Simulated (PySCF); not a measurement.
# Finite-field polarisability of Mo⁺ (molybdenum, charge +1)

[Kr] 4d5, high-spin 6S determinant. Calculation: PySCF 2.14, in def2-TZVPPD with the def2 core potential (28 electrons); a scalar-relativistic core potential. Frozen: 4s2 4p6. Energy changes in a uniform field (μhartree):

```
axis  F (au)        HF       MP2      CCSD   CCSD(T)
   x  0.0036  -101.158  -103.861  -104.971  -105.461
   x  0.0072  -405.291  -416.168  -420.661  -422.636
```

Derive α along x at CCSD(T) from the two fields.

With ΔE = −αF²/2 − γF⁴/24, α = −(16 ΔE(F) − ΔE(2F))/(6F²) = 16.26 bohr³.

And the mean polarisability at each level?

HF 15.60, MP2 16.02, CCSD 16.19, CCSD(T) 16.26 bohr³.
